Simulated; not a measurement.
A nudged elastic band was laid between two geometries of CH2AlFO (6 atoms, charge 0, multiplicity 1).

Theory: RKS BLYP-D4/STO-3G.

| Quantity | Value |
| --- | --- |
| movable images | 7 |
| climbing image | yes |
| spring | 5.0 eV/Å² |
| optimiser | quadratic models (default) |
| start path | through a guess of the saddle point |
| force threshold | 0.03 eV/Å |
| iteration limit | 60 |
| end points | relaxed |

First end point:

```xyz
6
Properties=species:S:1:pos:R:3
F 0.828 -0.940 1.479
C 0.700 -0.193 0.285
O -0.233 -0.933 -0.764
Al -0.883 0.598 -0.330
H 1.735 -0.048 -0.156
H -2.105 1.452 -0.560
```

Last end point:

```xyz
6
Properties=species:S:1:pos:R:3
F 0.361 -1.921 1.435
C 0.150 -0.868 0.576
O 0.296 0.357 1.134
Al -0.164 0.541 -0.698
H 1.004 0.907 -1.575
H -1.605 0.919 -0.919
```

Question: What changes between the two ends?

Answer: Bonds broken: C2–H5. Bonds formed: Al4–H5.

Question: Give the energies along the band, and the barrier.

Answer: The run converged. The highest image is number 1 of 0 to 8, 43.8 kcal/mol above the first end and 73.1 kcal/mol above the last; the last end lies 29.3 kcal/mol below the first. The profile has 2 maxima (images 1, 6) with wells between them (image 4): this band takes more than one step, which may be the mechanism or a detour left from its start path. Neighbouring images differ by up to 1.9 eV, so the band resolves the path poorly. A vibrational analysis at the climbing image gives one clearly imaginary mode, 336i cm⁻¹: a first-order saddle point. The orbitals stay closed-shell, which can raise the energy where a bond breaks towards radicals; this wasn't checked here. Limits of this set-up: minimal basis.

```json
{"image": "0", "path coordinate (Å)": "0.00", "energy (kcal/mol)": "0.0", "C2–H5 (Å)": "1.13", "Al4–H5 (Å)": "2.70"}
{"image": "1", "path coordinate (Å)": "1.35", "energy (kcal/mol)": "43.8", "C2–H5 (Å)": "1.22", "Al4–H5 (Å)": "2.01"}
{"image": "2", "path coordinate (Å)": "2.07", "energy (kcal/mol)": "24.4", "C2–H5 (Å)": "1.92", "Al4–H5 (Å)": "1.57"}
{"image": "3", "path coordinate (Å)": "2.80", "energy (kcal/mol)": "-1.0", "C2–H5 (Å)": "2.63", "Al4–H5 (Å)": "1.50"}
{"image": "4", "path coordinate (Å)": "3.53", "energy (kcal/mol)": "-12.0", "C2–H5 (Å)": "2.66", "Al4–H5 (Å)": "1.50"}
{"image": "5", "path coordinate (Å)": "4.25", "energy (kcal/mol)": "-9.4", "C2–H5 (Å)": "2.93", "Al4–H5 (Å)": "1.51"}
{"image": "6", "path coordinate (Å)": "4.98", "energy (kcal/mol)": "-9.1", "C2–H5 (Å)": "3.00", "Al4–H5 (Å)": "1.51"}
{"image": "7", "path coordinate (Å)": "5.71", "energy (kcal/mol)": "-16.8", "C2–H5 (Å)": "2.90", "Al4–H5 (Å)": "1.51"}
{"image": "8", "path coordinate (Å)": "6.43", "energy (kcal/mol)": "-29.3", "C2–H5 (Å)": "2.92", "Al4–H5 (Å)": "1.51"}
```

Question: What is the geometry of the highest image?

Answer: 
```xyz
6
Properties=species:S:1:pos:R:3:forces:R:3
F 0.892 -1.283 1.419 0.00 0.00 0.00
C 0.818 -0.663 0.178 0.00 0.00 -0.01
O -0.411 -0.760 -0.445 0.00 0.00 0.00
Al -0.488 1.054 -0.828 0.00 0.00 0.00
H 1.223 0.486 0.061 0.00 0.00 0.00
H -1.992 1.101 -0.432 0.00 0.00 0.00
```

The band took 48 iterations and about 9 core-minutes.

Run time: 8.6 min on 1 thread of Arm Neoverse N1, with other jobs on the host, peak memory 0.086 GiB.
